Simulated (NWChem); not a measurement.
# InH3SCl2; SMILES of its parts S.[Cl][InH][Cl]

```xyz
7

In     0.2360     0.1181     0.6110
H      0.1823     0.2588     2.3096
Cl    -0.4430     1.8626    -0.8493
Cl     1.7121    -1.3616    -0.5148
S     -1.9450    -1.4283    -0.2250
H     -2.1387    -0.4663    -1.1594
H     -1.0479    -2.0973    -0.9889
```
Atoms are numbered in this order, from 1.

Level: PBE0/def2-SVP with def2 effective core potentials on In (NWChem), optimised geometry, unscaled harmonic frequencies. def2 effective core potentials on In; no spin-orbit coupling.

```csv
frequency (cm⁻¹),IR intensity (km/mol)
66,0.1
91,15.6
104,10.9
168,15.4
170,17.3
347,21.7
349,98.4
402,3.1
439,8.0
451,181.2
485,64.4
1184,0.0
1873,116.5
2681,15.2
2703,20.0
```

```json
{
  "zero_point_energy": "16.4 kcal/mol",
  "thermal correction to the enthalpy at 298.15 K (with zero-point energy)": "22.2 kcal/mol",
  "heat capacity Cv": "24.5 cal/(mol K)",
  "entropy at 298.15 K and 1 atm (symmetry number 1)": "93.2 cal/(mol K)"
}
```

Rigid rotor and harmonic oscillator; modes under 100 cm⁻¹ make the entropy uncertain.
